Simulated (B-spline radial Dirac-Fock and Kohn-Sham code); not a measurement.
X-ray emission lines of Db¹⁴⁺

System: dubnium as Db¹⁴⁺, configuration 1s2 2s2 2p6 3s2 3p6 3d10 4s2 4p6 4d10 4f14 5s2 5p6 5d10 5f5 6s2 6p6 (tabulated as the ground configuration, which this calculation does not bear out).

Level of theory: Dirac-Fock energy differences between relaxed states, corrected for Breit and QED terms; a radial atomic solver. A line energy is the difference of two single-hole energies; the list is a selection of electric-dipole transitions between resolved j subshells. The model has no electron correlation.

```
 line  energy (eV)  wavelength (Å)
 K-P3     160771.7        0.077118
 K-P2     160732.2        0.077137
 K-O3     160394.3        0.077300
 K-O2     160255.1        0.077367
 K-N3     159086.9        0.077935
 K-N2     158584.1        0.078182
 K-M3     154520.7        0.080238
 K-M2     152727.0        0.081180
 K-L3     137327.5        0.090284
 K-L2     129853.5        0.095480
L1-P3      31938.1         0.38820
L1-P2      31898.6         0.38868
L1-O3      31560.7         0.39284
L1-O2      31421.5         0.39458
L2-P1      30837.9         0.40205
L2-O4      30688.5         0.40401
L2-O1      30304.1         0.40913
L1-N3      30253.3         0.40982
L1-N2      29750.5         0.41675
L2-N4      29576.8         0.41919
```
